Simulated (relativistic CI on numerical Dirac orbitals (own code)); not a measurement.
U⁵⁺: M4,5 absorption edge

Computed with this model: Dirac-Coulomb-Breit CI, orbitals from a KLI potential per configuration, model QED, valence Slater integrals scaled by 0.8, multiplet model of core-to-valence dipole absorption; configurations [Rn] 5f → [Ar] 3d9 4s2 4p6 4d10 4f14 5s2 5p6 5d10 5f2 6s2 6p6; 300 K; Lorentzian 4.5 eV and Gaussian 0.5 eV FWHM. Energies are those of the free ion, without screening or charge transfer. The branching ratio is the share of the lower-energy edge in the whole absorption, uncertain by about 0.02 where the edges overlap. S is read from ⟨S²⟩ = S(S + 1).

Computed curve for free ion, scaled to 100 at the maximum (points under 2 are left out and the grid is thinned):

Energy (eV), Intensity and a bar:
```
   3542.5        2.0 
   3544.0        2.4 
   3545.5        3.0 
   3547.0        3.8 #
   3548.5        4.9 #
   3550.0        6.6 #
   3551.5        9.3 ##
   3553.0       14.1 ####
   3554.5       23.3 #######
   3556.0       41.7 #############
   3557.0       61.8 ###################
   3558.5       95.1 ##############################
   3560.0       90.2 ############################
   3561.5       52.2 ################
   3563.0       28.0 ########
   3564.5       16.4 #####
   3566.0       10.6 ###
   3567.5        7.4 ##
   3569.0        5.4 #
   3570.5        4.1 #
   3572.0        3.2 
   3573.5        2.6 
   3575.0        2.2 
   3721.5        2.2 
   3723.0        2.9 
   3724.5        4.0 #
   3726.0        5.8 #
   3727.5        9.0 ##
   3729.0       15.4 ####
   3730.5       28.7 #########
   3731.5       42.1 #############
   3733.0       52.4 ################
   3734.5       38.8 ############
   3736.0       22.2 #######
   3737.5       12.8 ###
   3739.0        8.0 ##
   3740.5        5.3 #
   3742.0        3.7 #
   3743.5        2.7 
   3745.0        2.1
```

The ground state has S = 0.50, and the centroid lies at 3619.83 eV.
